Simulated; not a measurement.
Basis sets compared for Si(NMeEt)Me3 (C6H17NSi). Charge 0, multiplicity 1. Geometry PBE-D4/def2-SVP. The program on 4 threads of Intel Xeon on a shared host; times are rough, and most runs start from earlier orbitals.

```xyz
25

Si   -0.548    0.206    0.800
N    -0.227   -0.078   -0.915
C    -0.700   -1.301   -1.536
C     0.857    0.584   -1.628
C     2.238   -0.073   -1.486
H    -1.015   -1.117   -2.591
H     0.055   -2.126   -1.565
H    -1.586   -1.696   -0.999
H     0.587    0.635   -2.710
H     0.921    1.639   -1.288
H     2.998    0.456   -2.099
H     2.582   -0.056   -0.431
H     2.224   -1.132   -1.816
C     0.055    1.943    1.236
H    -0.211    2.173    2.289
H    -0.417    2.713    0.592
H     1.156    2.042    1.145
C     0.325   -1.059    1.916
H     0.067   -0.908    2.985
H     1.428   -0.986    1.817
H     0.034   -2.095    1.645
C    -2.411    0.077    1.105
H    -2.801   -0.944    0.914
H    -2.970    0.783    0.457
H    -2.643    0.321    2.163
```

B3LYP takes the VWN-RPA correlation.

Binding counts from free atoms (Si triplet, N quartet, C triplet, H doublet) in the same basis, without a counterpoise term.

```csv
level,functions,energy (Eh),HOMO (eV),LUMO (eV),binding per atom (eV),wall time
PBE-D4/def2-SVP,201,-582.3128,-4.49,0.53,4.07,4.8 s
B3LYP-D4/6-31G,110,-583.0978,-5.28,1.75,3.90,4.9 s
PBE0-D4/def2-SVP,201,-582.4017,-5.84,1.36,4.03,8 s
```

(1) Estimate the rows for PBE-D4/def2-TZVP, B3LYP-D4/def2-TZVP, PBE0-D4/def2-TZVP.

## Answers

(1) 
| level | functions | energy (Eh) | HOMO (eV) | LUMO (eV) | binding per atom (eV) | wall time |
| --- | --- | --- | --- | --- | --- | --- |
| PBE-D4/def2-TZVP | 356 | -582.7400 | -4.66 | 0.03 | 4.04 | 9.5 s |
| B3LYP-D4/def2-TZVP | 356 | -583.3564 | -5.76 | 0.50 | 3.99 | 17 s |
| PBE0-D4/def2-TZVP | 356 | -582.8187 | -5.95 | 0.81 | 4.00 | 19 s |
